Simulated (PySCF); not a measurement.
## Computed properties of CsBr, SMILES [Br][Cs]

CsBr, SMILES [Br][Cs]. Coordinates come from a PBE0-D3(BJ)/def2-TZVPD optimisation. The def2 effective core potentials stand for the cores of Cs; spin–orbit coupling is left out. All values are computed for the isolated molecule unless a solvent is named; none is compared with measurement here.

**Structure.** The optimised structure has C∞v symmetry. All 1 harmonic modes at PBE0-D3(BJ)/def2-TZVPD (PySCF) are real, so it is a minimum.

**Vibrations.** The strongest infrared lines (harmonic, unscaled, degenerate partners summed) lie at 146 cm⁻¹ (30 km/mol, Br 62 %, Cs 38 %). The softest mode is at 146 cm⁻¹ and the zero-point energy is 0.2 kcal/mol.

**Electronic structure.** HF/def2-TZVPD (PySCF) places the frontier levels at -8.39 and -0.25 eV, a gap of 8.14 eV, and gives a dipole moment of 11.61 D and a mean polarisability of 51.9 bohr³. PBE/def2-TZVPD (PySCF) at the same geometry gives -4.62 and -1.68 eV, so its gap is 5.20 eV narrower. An orbital gap is neither the optical nor the fundamental gap.

**Excitations.** TDDFT-M06-2X/def2-TZVPD (PySCF) has S1 at 4.03 eV (308 nm, f = 0.021, weak); the most intense of the 10 singlets computed lies at 4.15 eV (f = 0.05). Strengths of degenerate partners are summed. TDDFT-PBE/def2-TZVPD (PySCF) puts S1 at 2.95 eV. With TDDFT-M06-2X no vertical singlet excitation falls in the visible range (under 3.1 eV); with TDDFT-PBE S1 does.
